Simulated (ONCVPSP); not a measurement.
## actinium (Ac): excitation energies, all-electron against ONCV

- Element: actinium (Ac)
- Generator: ONCVPSP 4.0.1
- Type: optimised norm-conserving Vanderbilt (ONCV)
- Functional: PBE
- Relativity: scalar-relativistic
- Frozen core: [Xe] 4f14 5d10
- Valence charge: 11
- Reference configuration: 6s2 6p6 6d1 7s1.5 7p0.5
- Partial waves: 6s+7s: rc 2.45 bohr, ncon 4, nbas 7, qcut 5.4 1/bohr, 2 projectors; 6p+7p: rc 2.85 bohr, ncon 4, nbas 9, qcut 4.2 1/bohr, 2 projectors; 6d: rc 3.10 bohr, ncon 4, nbas 7, qcut 2.6 1/bohr, 2 projectors, debl 2.7 Ha; f scattering state at 0.23 Ha: rc 3.10 bohr, ncon 5, nbas 9, qcut 4.2 1/bohr, 2 projectors, debl 2 Ha
- Local potential: polynomial inside 1.85 bohr (lpopt 5, dvloc0 3 Ha)
- Core correction: none

In the f channel the program set the typed energies aside and used -0.021, 1.979 Ha.

Energies are relative to the spin-unpolarised reference configuration 6s2 6p6 6d1 7s1.5 7p0.5; without spin polarisation the order of configurations can differ from experiment.

```
valence configuration  charge  ΔE all-electron (eV)  error AE − PS (meV)
  6s2 6p6 6d1 7s1 7p0      +1                 4.860                 -1.8
  6s2 6p6 6d1 7s0 7p0      +2                16.109                 -4.4
```

(1) What are ΔE and the potential's error for 6s2 6p6 6d2 7s1 7p0?

(2) What are ΔE and the potential's error for 6s2 6p6 6d1 7s2 7p0?

Levels in the configuration 6s2 6p6 6d1 7s2 7p0:

```
level  all-electron (eV)  pseudo (eV)
   6s            -40.588      -40.588
   6p            -20.121      -20.123
   6d             -2.252       -2.253
   7s             -3.945       -3.945
```

## Answers

(1) ΔE = 0.345 eV all-electron; the error (AE − PS) is -5.7 meV.

(2) ΔE = -1.400 eV all-electron; the error (AE − PS) is +0.1 meV.

Cost: the ONCVPSP run behind this took 5.8 s of wall time on one thread (processor not recorded).
